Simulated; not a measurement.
Consider the formal loss of a carbene: `CN[CH2][SnH3]` → `[CH2]` (triplet) + `N[CH2][SnH3]`.

Gas-phase electronic energies from the program, PBE0-D4/def2-TZVP geometries. CBS: MP2 limit from def2 TZ/QZ plus the TZ coupled-cluster correction, frozen cores. This one scheme is used for every species. DFT in def2-TZVPP. B3LYP here is the variant with VWN-RPA as its local correlation; programs differ in this. Triplets are unrestricted, without spin–orbit coupling. Elements past krypton have def2 core potentials. For Sn outer-core shells are correlated without core-valence functions, which leaves a few kJ/mol of doubt a bond. Each species was taken in one conformer, which may not be the lowest.

| level | ΔE (kJ/mol) | difference from CCSD(T)/CBS |
| --- | --- | --- |
| PBE-D4 | 418.6 | 7.5 |
| r2SCAN-D4 | 389.0 | -22.1 |
| PBE0-D4 | 409.3 | -1.8 |
| ωB97X-V | 423.3 | 12.2 |
| r2SCAN | 387.2 | -23.9 |
| PBE0 | 403.9 | -7.2 |
| B3LYP | 395.8 | -15.3 |
| HF/def2-TZVPP | 266.4 | -144.7 |
| MP2/def2-TZVPP | 413.2 | 2.1 |
| SCS-MP2/def2-TZVPP | 414.8 | 3.7 |
| CCSD/def2-TZVPP | 389.8 | -21.3 |
| CCSD(T)/def2-TZVPP | 401.2 | -9.9 |
| HF/def2-QZVPP | 266.5 | -144.6 |
| MP2/def2-QZVPP | 418.9 | 7.8 |
| SCS-MP2/def2-QZVPP | 421.9 | 10.8 |
| HF/CBS(def2) | 266.5 | -144.6 |
| CCSD(T)/CBS | 411.1 | 0 |

Largest T1 diagnostic among the species: 0.012.

In def2-TZVPP, CCSD(T) changes the Hartree–Fock value by +134.8 kJ/mol (the triples alone add +11.3 kJ/mol) and MP2 changes it by +146.8 kJ/mol. The D4 term adds +9.9 kJ/mol with B3LYP and +5.4 kJ/mol with PBE0; it sums over pairs of atoms, weighted by their polarisabilities, and B3LYP, whose exchange is more repulsive, gets the larger term. From PBE to PBE0 (25 % exact exchange), in def2-TZVPP and without D4, ΔE moves by −8.4 kJ/mol.

CCSD(T)/CBS has its own doubt, a few kJ/mol and more with outer-core shells, so smaller differences from it don't rank the levels.

Wall times of runs on species here (3 to 13 atoms): PBE-D4/def2-TZVPP single point (3 runs), 0.5 to 3 s each on 2 to 4 threads; r2SCAN-D4/def2-TZVPP single point (3 runs), 0.91 to 6 s each on 2 to 4 threads; CCSD(T)/def2-QZVPP single point, 5.5 s on 2 threads; PBE0-D4/def2-TZVP relaxation (3 runs), 2.4 to 34 s each on 2 to 4 threads; MP2/def2-QZVPP single point (2 runs), 18 to 30 s each on 2 to 4 threads; CCSD(T)/def2-TZVPP single point (3 runs), 1 s to 5.4 min each on 2 to 4 threads. They ran on various AMD EPYC and Arm Neoverse processors. The hosts were shared, so the times are rough. The program was a development build.
